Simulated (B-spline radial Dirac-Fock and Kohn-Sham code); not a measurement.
**Electron momentum distribution of Es³¹⁺: Compton profiles**

System: einsteinium as Es³¹⁺, [Xe] 4f14.

These are calculated numbers from a B-spline atomic structure program; the model is the impulse approximation on configuration-average Dirac-Fock orbitals. pz is in atomic units of momentum; subshell profiles are per electron, for a selection of subshells; open shells are spread over both j values by their weights.

| pz | J total | J 4p1/2 | J 4d3/2 | J 4f7/2 | J 5p3/2 |
| --- | --- | --- | --- | --- | --- |
| 0 | 3.470 | 0.0630 | 0.0515 | 0.0406 | 0.128 |
| 0.3 | 3.463 | 0.0630 | 0.0515 | 0.0406 | 0.127 |
| 0.4 | 3.457 | 0.0630 | 0.0515 | 0.0406 | 0.127 |
| 0.5 | 3.450 | 0.0630 | 0.0515 | 0.0406 | 0.127 |
| 0.6 | 3.441 | 0.0630 | 0.0515 | 0.0406 | 0.127 |
| 0.8 | 3.417 | 0.0630 | 0.0515 | 0.0406 | 0.127 |
| 1 | 3.386 | 0.0630 | 0.0515 | 0.0406 | 0.126 |
| 1.2 | 3.348 | 0.0629 | 0.0515 | 0.0406 | 0.124 |
| 1.4 | 3.303 | 0.0628 | 0.0515 | 0.0406 | 0.122 |
| 1.6 | 3.250 | 0.0627 | 0.0515 | 0.0406 | 0.118 |
| 1.8 | 3.191 | 0.0625 | 0.0515 | 0.0406 | 0.114 |
| 2 | 3.126 | 0.0623 | 0.0514 | 0.0406 | 0.109 |
| 2.5 | 2.946 | 0.0613 | 0.0513 | 0.0406 | 0.0911 |
| 3 | 2.755 | 0.0598 | 0.0511 | 0.0406 | 0.0707 |
| 4 | 2.410 | 0.0546 | 0.0500 | 0.0404 | 0.0349 |
| 5 | 2.156 | 0.0469 | 0.0473 | 0.0399 | 0.0176 |
| 7 | 1.752 | 0.0281 | 0.0366 | 0.0364 | 0.0139 |
| 10 | 1.153 | 0.00917 | 0.0168 | 0.0258 | 0.00550 |
| 15 | 0.5949 | 0.00464 | 0.00311 | 0.00969 | 0.00164 |
| 20 | 0.3456 | 0.00344 | 0.00221 | 0.00300 | 0.00103 |
| 30 | 0.1411 | 0.000544 | 0.00131 | 0.000284 | 0.000135 |
| 40 | 0.06946 | 0.000263 | 0.000436 | 3.36e-05 | 0.000112 |
| 60 | 0.02337 | 0.000180 | 4.49e-05 | < 1e-6 | 4.51e-05 |
| 100 | 0.005797 | 3.25e-05 | 1.29e-06 | < 1e-6 | 3.91e-06 |

J(0) = 3.470. The 5p3/2 subshell gives the largest part, 15 %.

Mean momentum ⟨p⟩ by subshell (a.u.): 1s1/2 129, 2s1/2 45.8, 2p1/2 59.0, 2p3/2 45.1, 3s1/2 22.4, 3p1/2 26.6, 3p3/2 22.4, 3d3/2 26.9, 3d5/2 25.8, 4s1/2 12.1, 4p1/2 13.7, 4p3/2 12.0, 4d3/2 13.6, 4d5/2 13.1, 4f5/2 14.6, 4f7/2 14.3, 5s1/2 6.93, 5p1/2 7.54, 5p3/2 6.89.
